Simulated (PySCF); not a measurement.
Computed properties of BH3N, SMILES [BH]N

BH3N, SMILES N[BH] (connectivity only; charge and spin as stated), charge +1, multiplicity 1. Geometry: TPSSh-D3(BJ)/def2-TZVP. The spin state was assumed, not searched. The isomer is the one that the SMILES or the coordinates give; other isomers of the formula were not compared. The values are those of a single conformer. All values are computed for the isolated molecule unless a solvent is named; none is compared with measurement here.

**Structure.** The optimised structure has C2v symmetry. All 9 harmonic modes at TPSSh-D3(BJ)/def2-TZVP (PySCF) are real, so it is a minimum.

**Vibrations.** The strongest infrared lines (harmonic, unscaled, degenerate partners summed) lie at 3440 cm⁻¹ (279 km/mol, H 95 %), 3505 cm⁻¹ (256 km/mol, H 91 %, N 9 %), 1607 cm⁻¹ (250 km/mol, H 42 %, N 38 %, B 20 %). The softest mode is at 573 cm⁻¹ and the zero-point energy is 22.6 kcal/mol.

**Electronic structure.** PBE0/def2-TZVPD (PySCF) places the frontier levels at -16.94 and -8.80 eV, a gap of 8.14 eV and a mean polarisability of 17.2 bohr³.

**Excitations.** TDDFT-ωB97X/def2-TZVPD (PySCF) has S1 at 5.99 eV (207 nm, f = 0.000, dark); the most intense of the 10 singlets computed lies at 12.59 eV (f = 0.29). T1 (TDA) is at 5.79 eV. No vertical singlet excitation falls in the visible range (under 3.1 eV).

**NMR.** GIAO shifts at PBE0/pcSseg-2 (PySCF) (non-relativistic, atoms alike by connectivity averaged): ¹H from 5.8 to 6.9 ppm against TMS; ¹¹B at 45.5 ppm against BF3.
